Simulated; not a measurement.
Neutral oganesson, 118 electrons, occupied as [Rn] 5f14 6d10 7s2 7p6 (a chosen configuration; the ground configuration is not known).

Method: scalar-relativistic Kohn-Sham, r2SCAN, spin-polarised, spherical densities, finite nucleus; meta-GGA in the generalised Kohn-Sham scheme; Fermi nuclear charge, rms radius 6.14 fm (estimated from 0.836 A^(1/3) + 0.57 fm); computed with a radial shooting solver on a logarithmic mesh with Libxc functionals.

Energy parts (eV):
| part | energy |
|---|---|
| total | -1473888.95 |
| kinetic | 2057049.09 |
| electron-nucleus | -4022760.81 |
| Hartree | 512361.13 |
| exchange-correlation | -20538.36 |

Orbitals (lengths in bohr, moments of r in powers of bohr):
orbital  occ.  eigenvalue (eV)   <1/r>       <r>
1s          2        -222909.1   217.3  0.008800
2s          2        -46723.49   51.23   0.03706
2p          6        -33601.51   33.79   0.03876
3s          2        -12722.22   17.91   0.09756
3p          6        -9242.619   13.27    0.1092
3d         10        -7363.507   11.78    0.1015
4s          2        -3758.628   7.764    0.2081
4p          6        -2634.451   6.079    0.2382
4d         10        -1918.807   5.395    0.2467
4f         14        -1286.031   5.007    0.2330
5s          2        -1041.546   3.679    0.4081
5p          6        -664.8172   2.932    0.4784
5d         10        -397.8129   2.518    0.5352
5f         14        -157.0759   2.113    0.6111
6s          2        -224.4161   1.738    0.8052
6p          6        -114.2573   1.328     1.003
6d         10         -37.0301  0.9998     1.301
7s          2         -28.5837  0.7262     1.802
7p          6          -7.4015  0.4715     2.684

The highest occupied level is 7p at -7.402 eV. Summed over all electrons, <r^2> = 97.27 bohr^2, which gives a Langevin (diamagnetic) susceptibility term of -77 x 10^-6 cm^3/mol. The electron density at the nucleus is 7.182e+07 e/bohr^3 (large components only).

The calculation behind this took 0.35 s (wall time) on one thread (processor not recorded).
